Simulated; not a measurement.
Cost and result for the atomization energy of CH5NO2Si, SMILES `N[SiH2]OC=O` (10 atoms, 9 bonds).

Z-matrix (Å, degrees):
```
Si
O 1 1.707
N 1 1.696 2 109.7
H 1 1.476 2 107.3 3 118.0
H 1 1.476 2 107.3 3 -118.0
C 2 1.326 1 118.9 3 180.0
H 3 1.006 1 121.7 2 -76.7
H 3 1.006 1 121.7 2 76.7
O 6 1.199 2 124.7 1 0.0
H 6 1.101 2 111.4 1 -180.0
```

Total charge 0; spin multiplicity 1. The structure was optimised at the PBE0-D4/def2-TZVP level. It is one conformer, not always the lowest. Program: an electronic-structure code. All runs use 4 threads of an Intel Xeon 6975P-C on a shared host. Times are those of one run each, without the atoms' runs, and a repeat can differ threefold. Electronic energies, without spin–orbit coupling; frozen cores. CCSD(T)/CBS adds CCSD(T) − MP2 in def2-TZVPP to the MP2 limit, and its time is that of the two runs behind it. T1 = 0.015. B3LYP takes the VWN-RPA correlation (the form of Gaussian; ORCA's B3LYP/G).

CCSD(T)/CBS is a level of theory with its own doubt, some kJ/mol a heavy atom from the limit and from the frozen cores, so smaller differences don't rank the functionals.

| level | functions | wall time | atomization (kJ/mol) | difference from CCSD(T)/CBS | per bond |
| --- | --- | --- | --- | --- | --- |
| PBE-D4/def2-TZVPP (with forces) | 236 | 1.1 s | 3980.0 | 86.9 | 9.7 |
| PBE0-D4/def2-TZVPP | 236 | 1.4 s | 3868.3 | -24.8 | -2.7 |
| r2SCAN-D4/def2-TZVPP (with forces) | 236 | 1.9 s | 3889.4 | -3.7 | -0.4 |
| B3LYP-D4/def2-TZVPP (with forces) | 236 | 2 s | 3889.5 | -3.6 | -0.4 |
| B2PLYP/def2-TZVPP | 236 | 2.4 s | 3853.1 | -40.0 | -4.4 |
| ωB97X-V/def2-TZVPP | 236 | 3.1 s | 3907.8 | 14.7 | 1.6 |
| ωB97M-V/def2-TZVPP (with forces) | 236 | 4.1 s | 3907.0 | 13.9 | 1.5 |
| MP2/def2-QZVPP | 448 | 11 s | 3939.4 | 46.3 | 5.1 |
| CCSD(T)/def2-TZVPP | 236 | 30 s | 3770.1 | -123.0 | -13.7 |
| CCSD(T)/CBS(def2) | – | 40 s | 3893.1 | 0.0 | 0.0 |

In def2-TZVPP, CCSD(T) changes the Hartree–Fock value by +1093.5 kJ/mol (the triples alone add +70.1 kJ/mol) and MP2 changes it by +1189.0 kJ/mol; breaking electron pairs costs correlation energy, which Hartree–Fock lacks. From PBE to PBE0 (25 % exact exchange), in def2-TZVPP and without D4, the atomization energy moves by −108.7 kJ/mol: exact exchange takes away binding that semilocal exchange gives to molecules. The D4 term adds +29.3 kJ/mol with B3LYP and +15.2 kJ/mol with PBE0; it sums over pairs of atoms, weighted by their polarisabilities, and B3LYP, whose exchange is more repulsive, gets the larger term.
